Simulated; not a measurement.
Task: These are the eigenvalues of the occupied orbitals of an atom or ion with whole-number occupations (eV). All-electron calculation, scalar-relativistic Kohn-Sham, LDA (Slater exchange, VWN5 correlation), spin-polarised, spherical densities, finite nucleus; Fermi nuclear charge, rms radius of each element as measured or else 0.836 A^(1/3) + 0.57 fm. Program: a radial shooting solver on a logarithmic mesh with Libxc functionals.

1s up: -150051.2
1s down: -149999.6
2s up: -36963.88
2s down: -36885.19
2p up: -31892.56
2p down: -31805.20

Which element is it, and in what charge state? The configuration may be excited. Open shells, if any, are filled with parallel spins first.

Result: Z = 99, einsteinium, charge +91: Es91+ in [He] 2s2 2p4. The list shows which subshells hold electrons but not how many an open one holds; the 1s level, -5514.3 hartree, gives Z - s = 105.0 by -(Z - s)^2/2, which with screening and relativity narrows Z to a few neighbours, and the depths of the outer levels then fix element, charge and occupations together.

Time and hardware: the calculation behind this needed 0.08 s of wall time on one thread (processor not recorded).
